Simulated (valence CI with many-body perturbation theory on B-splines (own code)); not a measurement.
Basis-set convergence for Lv¹⁰⁹⁺

Computed by configuration interaction combined with many-body perturbation theory (CI+MBPT): five valence electrons over a frozen Dirac-Fock core [He], radial functions for each j: 9 s, 9 p, 8 d, 6 f, 3 g, 1 h, with the one-electron correlation potential Σ1 (screened to all orders), the two-electron term Σ2, the three-electron term Σ3, Breit, model QED; selected single and double excitations, second order for the rest, scaled by the run's own slope (own B-spline code, finite nucleus).

No measured spectrum was set against this ion. As an estimate, large intervals hold to a few tenths of a per cent, small ones and those within an open d or f shell to about a per cent. Among the levels kept, up to 2300 cm⁻¹ of a level comes from second order outside the variational space, and about a tenth of that is noise between levels of different J, which matters for small intervals. The start configuration was taken from a lighter ion of the sequence.

The reference run has the lowest level (2s^2 2p1/2^2 2p3/2) J=3/2 and an ionisation energy of 43804.6 eV. Its largest variational space holds 20000 state functions.

Levels are named by their leading jj configuration (3d3/2^4 stands for four electrons in 3d with j = 3/2), which in mixed levels can hold well under half, so a name can repeat and another be missing.

Changed runs:
A. basis 6 s, 6 p, 5 d, 3 f, 1 g
B. basis 5 s, 5 p, 4 d, 2 f

Excitation energies of the reference run in eV, and shifts in cm⁻¹:

```tsv
Level	Reference	A	B
(2s^2 2p1/2 2p3/2^2) J=3/2	13661	+2298	+2540
(2s^2 2p1/2 2p3/2^2) J=5/2	13669	+2743	+3378
(2s^2 2p1/2 2p3/2^2) J=1/2	13793	+2209	+2553
(2s 2p1/2^2 2p3/2^2) J=5/2	14228	+2002	+1770
(2s 2p1/2^2 2p3/2^2) J=1/2	14444	+1514	+1015
(2s 2p1/2^2 2p3/2^2) J=3/2	14449	+1944	+1875
(2s^2 2p1/2^2 3s) J=1/2	20007	-210	-279
(2s^2 2p1/2^2 3p1/2) J=1/2	20182	-314	-800
(2s^2 2p1/2^2 3p3/2) J=3/2	24213	+370	+181
(2s^2 2p1/2^2 3d3/2) J=3/2	24362	+1025	+2159
(2s^2 2p1/2^2 3d5/2) J=5/2	25128	+971	+1795
(2s^2 2p3/2^3) J=3/2	27562	+3600	+4027
Ionisation energy (eV)	43804.6	+0.055	+0.022
```

Time and hardware: 3 timed runs behind this needed 14 to 33 s of wall time each, on one thread of Arm Neoverse N1. The hosts were shared with other jobs.
